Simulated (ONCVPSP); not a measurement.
**PBE ONCV dataset for fermium, fully relativistic all-electron reference.**

ONCVPSP 4.0.1 input, shortened (lines: element, Z, core and valence counts, functional; n l f; lmax; l rc ep ncon nbas qcut; lloc lpopt rc5 dvloc0; l nproj debl; icmod fcfact rcfact), PBE, fully relativistic:

```
  Fm 100.00   12    6        4      upf
    1    0    2.00
    2    0    2.00
    2    1    6.00
    3    0    2.00
    3    1    6.00
    3    2   10.00
    4    0    2.00
    4    1    6.00
    4    2   10.00
    4    3   14.00
    5    0    2.00
    5    1    6.00
    5    2   10.00
    5    3   12.00
    6    0    2.00
    6    1    6.00
    7    0    1.75
    7    1    0.25
    3
    0    1.90    0.00    3    6    7.90
    1    2.30    0.00    3    6    5.90
    2    1.20    0.00    4    8   16.00
    3    0.90    0.00    4    8   13.10
    3    5    0.90    0.00
    0    2    2.80
    1    2    3.70
    2    2    1.20
    3    0    2.70
    3    5.00    1.25
```

Open shells are filled in proportion to 2j + 1.

All-electron outer shells of the reference configuration (PBE, scalar-relativistic, ld1.x):

```csv
shell,level (eV),outermost node (bohr),outermost maximum (bohr)
5p,-282.61,0.36,0.61
5d,-137.00,0.37,0.68
6s,-60.59,0.66,1.14
6p,-25.42,0.76,1.39
5f,-5.49,0.37,0.82
7s,-4.37,1.50,3.18
7p,-1.07,1.99,4.99
```

Does this generation succeed?

No. ONCVPSP 4.0.1 stopped with "oncvpsp_r: lschvkbb convergence ERROR, n= 4 l= 3": the bound-state solver with the separable projectors failed.

Cost: the ONCVPSP run behind this lasted 3.3 s of wall time on one thread (processor not recorded).
